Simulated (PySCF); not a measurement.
# Where the electron goes

Species: W(IMe)(CO)5, C10H8N2O5W (singlet state).
Structure used (PBE0-D3(BJ)/def2-SVP), in Å, numbered top down from 1:
```xyz
26
C10H8N2O5W angstrom
W     -0.052   -0.049   -1.651
C      0.016    0.022    0.615
N     -0.770    0.746    1.460
C     -1.832    1.642    1.058
C     -0.440    0.524    2.780
C      0.583   -0.365    2.777
N      0.847   -0.655    1.456
C      1.885   -1.576    1.049
H     -2.622    1.097    0.527
H     -2.261    2.102    1.956
H     -1.446    2.435    0.406
H     -0.957    1.011    3.602
H      1.142   -0.807    3.596
H      2.623   -1.074    0.411
H      2.391   -1.953    1.946
H      1.461   -2.425    0.499
C     -0.113   -0.119   -3.675
O     -0.146   -0.159   -4.825
C      1.994    0.105   -1.785
O      3.133    0.191   -1.905
C     -2.103   -0.199   -1.652
O     -3.248   -0.280   -1.699
C     -0.177    1.999   -1.776
O     -0.250    3.141   -1.885
C      0.067   -2.102   -1.640
O      0.132   -3.248   -1.675
```

Computed with PySCF 2.14.0, density-fitted response routines, TDDFT CAM-B3LYP/def2-SVPD, vertical, gas phase, core orbitals frozen in the response, def2 core potentials past Kr. Spin–orbit coupling is left out.

Frontier orbitals with the atoms that hold most of them (Löwdin shares over 4%, at most four atoms; ? is withheld):

```
orbital  ε (eV)                               atoms
 HOMO-3   -9.15       C5 23%, C6 23%, C2 18%, N3 9%
 HOMO-2   -7.40      W1 47%, C25 7%, C19 7%, C21 7%
 HOMO-1   -7.04                                   ?
   HOMO       ?                                   ?
   LUMO   -0.38  C25 12%, C23 11%, C19 11%, C21 11%
 LUMO+1   -0.16  C25 12%, C23 12%, C19 12%, C21 12%
 LUMO+2   -0.02  C21 14%, C19 14%, C25 14%, C23 14%
```

Q: Which atoms hold the HOMO, and with what shares?

A: W1 (bonded to 6 C) 43%; C17 (bonded to O and W) 8%; O18 (bonded to C) 7%; C19 (bonded to O and W) 4%. By element: tungsten 43%, carbon 12% or more, oxygen 7% or more.

Q: Which atoms hold the HOMO-1, and with what shares?

A: W1 (bonded to 6 C) 49%; C17 (bonded to O and W) 8%; O18 (bonded to C) 8%; C23 (bonded to O and W) 4%. By element: tungsten 49%, carbon 13% or more, oxygen 8% or more.

Q: What is the HOMO energy, and the HOMO–LUMO gap?

A: ε(HOMO) = -6.91 eV; the gap is 6.53 eV (0.2400 hartree).

Q: The HOMO–LUMO gap is 6.53 eV. Where does the response calculation put the lowest singlet, and from which orbitals?

A: S1 is at 3.30 eV (f = 0.0000), 3.23 eV below the gap, made of HOMO-1→LUMO+1 (61%), HOMO→LUMO+2 (37%). Its leading pair isn't HOMO and LUMO; the energies of that pair differ by 6.89 eV. Without the coupling terms of the response equations the lowest excitation would equal the gap.

Q: Give energy, strength and leading configuration of S3, S4 and S5, and follow the Löwdin shares of the leading atoms from the occupied to the empty orbital.

A: 
- S3 (3.34 eV, f 0.0082), HOMO→LUMO (77%): W1 43% → at most 12%, C17 8% → at most 12%, C25 at most 5% → 12%, C23 at most 5% → 11%; the Löwdin share of tungsten is 43% in HOMO and at most 12% in LUMO
- S4 (3.38 eV, f 0.010), HOMO-1→LUMO (79%): W1 49% → at most 12%, C17 8% → at most 12%, C25 at most 5% → 12%, C23 4% → 11%; the Löwdin share of tungsten is 49% in HOMO-1 and at most 12% in LUMO
- S5 (3.55 eV, f 0.0011), HOMO-2→LUMO (78%): W1 47% → at most 12%, C25 7% → 12%, C23 at most 8% → 11%; the Löwdin share of tungsten is 47% in HOMO-2 and at most 12% in LUMO

Löwdin shares depend on the basis, the more so with diffuse functions.

On Intel Xeon 6975P-C, 2 threads, on a shared host, this took 3.8 min wall, 8.2 min CPU (grids of density and orbitals included) and 4.6 GiB of memory at its peak.
